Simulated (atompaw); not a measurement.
**neptunium: one change to a PAW (atompaw) potential, before and after**

| Property | Result |
| --- | --- |
| Element | neptunium (Np) |
| Generator | atompaw 4.2.0.5 |
| Type | PAW |
| Functional | LDA (PW92) |
| Relativity | scalar-relativistic |
| Frozen core | [Xe] 4f14 5d10 |
| Valence charge | 15 |
| Reference configuration | 5f5 6s2 6p6 6d0 7s2 7p0 |
| Partial waves | 6s (bound): rc 1.75 bohr; 7s (bound): rc 2.05 bohr; 6p (bound): rc 2.90 bohr; 7p (bound, empty): rc 2.40 bohr; 6d (bound, empty): rc 3.00 bohr; 6d channel at 3.4 Ry: rc 3.00 bohr; 5f (bound): rc 3.00 bohr; 5f channel at 0.55 Ry: rc 1.45 bohr |
| Local potential | troulliermartins scheme with l = 4 at 0 Ry, radius 2.95 bohr |
| Core correction | smooth core density matched at 2.35 bohr |
| Augmentation charge | besselshape compensation charge, radius 2.65 bohr; PAW radius 3.00 bohr; waves and projectors: custom rrkj gramschmidtortho |

All-electron outer shells of the reference configuration (LDA (PW92), scalar-relativistic, ld1.x):

```csv
shell,level (eV),outermost node (bohr),outermost maximum (bohr)
5p,-213.20,0.40,0.69
5d,-100.74,0.42,0.78
6s,-47.43,0.76,1.32
6p,-22.02,0.87,1.60
7s,-4.01,1.73,3.51
6d,-1.62,1.05,2.50
5f,-1.55,0.43,1.03
7p,-1.06,2.22,5.17
```

Change: local potential troulliermartins scheme with l = 4 at 0 Ry, radius 2.52 bohr.

Cutoffs: the cutoffs (Ry, on a coarse ladder) from which the occupation-weighted sum of valence levels, in a spherical-Bessel basis at the reference potential, stays within 10 and 1 mRy of its value at 400 Ry; they do not see the model core or the augmentation charge, which bear on the density cutoff.

Question: What does the change do?

Answer: The potential gets neither clearly harder nor softer (15 Ry and 25 Ry → 15 Ry and 25 Ry); the range in which the p phases agree widens (upper end 1.2 → 4.0); the range in which the f phases agree widens (upper end 1.6 → at the end of the scan); neither file shows a bound ghost.

```csv
quantity,base,changed
"cutoff, loose",15 Ry,15 Ry
"cutoff, tight",25 Ry,25 Ry
bound ghosts,none,none
s: phases at 3.02 bohr within 0.05 rad from the reference energy up to (Ry; the scan ends near 5),3.6,4.3
p: phases at 3.02 bohr within 0.05 rad from the reference energy up to (Ry; the scan ends near 5),1.2,4.0
d: phases at 3.02 bohr within 0.05 rad from the reference energy up to (Ry; the scan ends near 5),to the end of the scan,to the end of the scan
f: phases at 3.02 bohr within 0.05 rad from the reference energy up to (Ry; the scan ends near 5),1.6,to the end of the scan
lowest overlap eigenvalue by channel,"s 0.24, p 0.31, d 0.84, f 0.14","s 0.14, p 0.26, d 0.84, f 0.18"
```

 The cutoffs see the waves, projectors and local potential, not the compensation charge or the core.

Time and hardware: of two timed runs behind this, the shorter took 22 s of wall time and the longer 26 s, on one thread (processor not recorded).
